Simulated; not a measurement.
Results of a calculation; reference values are marked as such.
All-electron atom: the plutonium ion Pu70+ in [Ar] 3d6 (the NIST ground configuration). Code: a radial shooting solver on a logarithmic mesh with Libxc functionals. Model: scalar-relativistic Kohn-Sham, exchange-only LDA, spin-polarised, spherical densities, point nucleus; open shells are filled with parallel spins first (spin-orbit coupling, left out, can overturn this in heavy ions).

Normalised radial functions P(r) = r R(r), r in bohr:

r            3s up    3p up
0.000534    0.4218   0.0088
0.0006734   0.4911   0.0128
0.0008493   0.5693   0.0185
0.00108     0.6593   0.0271
0.001362    0.7541   0.0392
0.001717    0.8542   0.0566
0.002165    0.9555   0.0815
0.002731    1.0513   0.1171
0.003444    1.1313   0.1676
0.004378    1.1817   0.2412
0.005521    1.1789   0.3399
0.006963    1.1008   0.4733
0.008781    0.9204   0.6482
0.01107     0.6137   0.8682
0.01397     0.1699   1.1283
0.01775    -0.4141   1.4166
0.02239    -1.0301   1.6648
0.02824    -1.5636   1.8006
0.03561    -1.8225   1.7112
0.04491    -1.6015   1.2794
0.05664    -0.7825   0.4429
0.072       0.5839  -0.7638
0.0908      1.9985  -1.9725
0.1145      2.9274  -2.7947
0.1444      2.9654  -2.8867
0.1821      2.2025  -2.2551
0.2315      1.1475  -1.2727
0.292       0.4151  -0.5110
0.3682      0.0948  -0.1334
0.4643      0.0123  -0.0204
0.5856      0.0008  -0.0016
0.7385      0.0000  -0.0001

3s up: eigenvalue -10560.1 eV, 2 radial nodes at r = 0.0150, 0.0655 bohr, <r> = 0.138 bohr, 90 % of the charge inside 0.202 bohr. 3p up: eigenvalue -9415.8 eV, 1 radial node at r = 0.0622 bohr, <r> = 0.141 bohr, 90 % of the charge inside 0.210 bohr.

The calculation behind this took 0.14 s (wall time) on one thread (processor not recorded).
